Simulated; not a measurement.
```yaml
crystal:
  periodic: [false, false, false]
  atoms:
    - {symbol: C, position_ang: [-2.076704, 0.114277, -0.756113]}
    - {symbol: Si, position_ang: [-0.388040, -0.687200, -0.710555]}
    - {symbol: Si, position_ang: [0.899193, -0.583075, 1.220116]}
    - {symbol: C, position_ang: [1.725025, 0.905213, 0.376854]}
    - {symbol: S, position_ang: [1.231107, 0.590613, -1.369248]}
    - {symbol: H, position_ang: [-2.825867, -0.553933, -0.321895]}
    - {symbol: H, position_ang: [-2.082980, 1.052621, -0.198594]}
    - {symbol: H, position_ang: [-2.367525, 0.325958, -1.788203]}
    - {symbol: H, position_ang: [-0.439743, -1.956990, -1.486828]}
    - {symbol: H, position_ang: [1.861691, -1.713381, 1.321291]}
    - {symbol: H, position_ang: [0.334869, -0.324743, 2.577137]}
    - {symbol: H, position_ang: [2.813489, 0.926348, 0.444791]}
    - {symbol: H, position_ang: [1.336088, 1.869794, 0.706046]}
basis:
  gaussian: {orbitals: aug-pcseg-2}
hamiltonian: {xc: {name: r2SCAN0}}
scf: {lower_state_search: full}
charge: 1
```

```sh
$ dft run in.yaml --threads 4 --pin off --events-out ev --progress --plain --max-ram 10444MiB
```

Shortened log:

```
Error: YAML parse error: error: line 21 column 1: unknown field `charge`, expected one of crystal, accuracy, basis, kpoints, hamiltonian, magnetization, projection, total_charge, correlation, batch, efield, external_charges, scf, relax, neb, saddle, md, ramp, phonons, dielectric, real_time, elastic, magnetic_configurations, gw, evaluate, workflow, output, checkpoint, execution
19 | hamiltonian: {xc: {name: r2SCAN0}}
20 | scf: {lower_state_search: full}
21 | charge: 1
```

**Question.** What is wrong with this run?

**Answer.** The input holds a key that doesn't belong there. The input was rejected before any iteration.
